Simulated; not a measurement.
All-electron atom: Kr in [Kr] (the NIST ground configuration). Calculated with a radial shooting solver on a logarithmic mesh with Libxc functionals: Dirac Kohn-Sham, PBE, spin-unpolarised, spherical densities, point nucleus; speed of light set to 274.072 atomic units (2 times the physical value, a model run).

Normalised radial functions P(r) = r R(r) (large component), r in bohr:

r           3p3/2
0.003572   0.0063
0.004651   0.0105
0.006105   0.0176
0.008013   0.0292
0.01043    0.0474
0.0137     0.0769
0.01783    0.1209
0.02341    0.1881
0.03073    0.2836
0.04001    0.4056
0.05251    0.5546
0.06838    0.6975
0.08975    0.7912
0.1178     0.7510
0.1534     0.5053
0.2014     0.0108
0.2643    -0.6377
0.3442    -1.2028
0.4517    -1.4706
0.5882    -1.3290
0.7721    -0.9037
1.013     -0.4533
1.32      -0.1666
1.732     -0.0393
2.274     -0.0055
2.96      -0.0004
3.886     0.0000
5.06      0.0000
6.641     0.0000

3p3/2: eigenvalue -192.98 eV, 1 radial node at r = 0.202 bohr, <r> = 0.545 bohr, 90 % of the charge inside 0.830 bohr.

Cost: the calculation behind this needed 0.11 s of wall time on one thread (processor not recorded).
